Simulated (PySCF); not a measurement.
## Electron correlation in Po⁺ (polonium, charge +1)

Starting occupation: [Xe] 4f14 5d10 6s2 6p3, 6p1/2 with m_j = -1/2, +1/2, 6p3/2 with m_j = +3/2. All numbers are calculated (PySCF 2.14, X2C-1e with screened-nucleus spin-orbit coupling, Gaussian nucleus, in x2c-TZVPPall-2c with one added diffuse shell each of s, p, d, f type (12s12p10d4f, 126 functions)). Frozen: [Xe] 4f14; 15 electrons correlated; the 42 highest virtual spinors left out.

MP2 pair energies summed by pair of shells (mhartree):

| pair | energy | share (%) |
| --- | --- | --- |
| 5d-5d | -234.46 | 55.8 |
| 5d-6s | -66.94 | 15.9 |
| 5d-6p | -64.95 | 15.5 |
| 6p-6s | -29.16 | 6.9 |
| 6p-6p | -16.41 | 3.9 |
| 6s-6s | -8.37 | 2.0 |

Total MP2 correlation energy: -420.30 mhartree.

The virtual space was cut to 110 spinors, which keep -419.93 of the -420.30 mhartree of MP2 correlation.

```
  level  correlation energy (mhartree)
   CCSD                        -393.64
    (T)                          -6.47
CCSD(T)                        -400.11
```

Diagnostics: T1 = 0.021, largest double amplitude 0.084.

Cost of the coupled-cluster step: 1100 s of wall time on 4 threads of Neoverse-V2 (shared host), for 15 occupied and 110 virtual spinors.

The GHF reference relaxed away from the jj start to a determinant that is no pure jj level (⟨S²⟩ = 2.92, ⟨J²⟩ = 3.78); the energies belong to that determinant.

This basis was not built for core-valence correlation, so the inner-shell part is incomplete.
